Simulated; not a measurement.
Results of a calculation; reference values are marked as such.
The curium ion Cm4+, configuration [Rn] 5f6.

Code: a radial shooting solver on a logarithmic mesh with Libxc functionals. Model: Dirac Kohn-Sham, PBE, spin-unpolarised, spherical densities, point nucleus; open shells are shared between the two j in proportion to 2j + 1.

Energy parts (Ry):
total: -62727.1211
kinetic: 79003.8477
electron-nucleus: -163635.2678
Hartree: 22938.7681
exchange-correlation: -1034.4690

Orbitals (lengths in bohr, moments of r in powers of bohr; r(90%) holds 90 % of the orbital's charge):
| orbital | occ. | eigenvalue (Ry) | <r^2> | r(90%) |
|---|---|---|---|---|
| 1s1/2 | 2 | -9458.071 | 0.0002309 | 0.0238 |
| 2s1/2 | 2 | -1798.012 | 0.003379 | 0.0839 |
| 2p1/2 | 2 | -1735.437 | 0.002308 | 0.0724 |
| 2p3/2 | 4 | -1386.718 | 0.003469 | 0.0868 |
| 3s1/2 | 2 | -462.4726 | 0.02191 | 0.204 |
| 3p1/2 | 2 | -434.1748 | 0.01961 | 0.196 |
| 3p3/2 | 4 | -352.9131 | 0.02568 | 0.223 |
| 3d3/2 | 4 | -309.1681 | 0.01916 | 0.199 |
| 3d5/2 | 6 | -293.1132 | 0.02076 | 0.206 |
| 4s1/2 | 2 | -123.1821 | 0.1007 | 0.427 |
| 4p1/2 | 2 | -110.3007 | 0.09995 | 0.429 |
| 4p3/2 | 4 | -88.65760 | 0.1265 | 0.482 |
| 4d3/2 | 4 | -68.48245 | 0.1245 | 0.486 |
| 4d5/2 | 6 | -64.56642 | 0.1327 | 0.502 |
| 4f5/2 | 6 | -38.00609 | 0.1232 | 0.501 |
| 4f7/2 | 8 | -36.94863 | 0.1271 | 0.509 |
| 5s1/2 | 2 | -30.38156 | 0.4205 | 0.865 |
| 5p1/2 | 2 | -25.22533 | 0.4525 | 0.902 |
| 5p3/2 | 4 | -19.82710 | 0.5720 | 1.01 |
| 5d3/2 | 4 | -12.31681 | 0.7034 | 1.14 |
| 5d5/2 | 6 | -11.50769 | 0.7526 | 1.18 |
| 6s1/2 | 2 | -6.94175 | 1.953 | 1.87 |
| 6p1/2 | 2 | -5.36887 | 2.369 | 2.08 |
| 6p3/2 | 4 | -4.40704 | 3.088 | 2.37 |
| 5f5/2 | 2.57143 | -3.42970 | 1.537 | 1.78 |
| 5f7/2 | 3.42857 | -3.31719 | 1.609 | 1.82 |

The highest occupied level is 5f7/2 at -45.133 eV. For comparison, the ionisation energy in NIST's Atomic Spectra Database is 51 eV (theoretical). In exact Kohn-Sham theory the highest level is minus the ionisation energy, but local and semilocal functionals leave it too shallow, through self-interaction and a potential that decays too fast; potentials with the right tail come closer. Summed over all electrons, <r^2> = 46.20 bohr^2, which gives a Langevin (diamagnetic) susceptibility term of -36.6 x 10^-6 cm^3/mol.

Beside tabulated values, note that spin-unpolarised runs miss the spin-polarisation part of the exchange energy of open shells.

Timing: the calculation behind this needed 0.2 s (wall time) on one thread (processor not recorded).
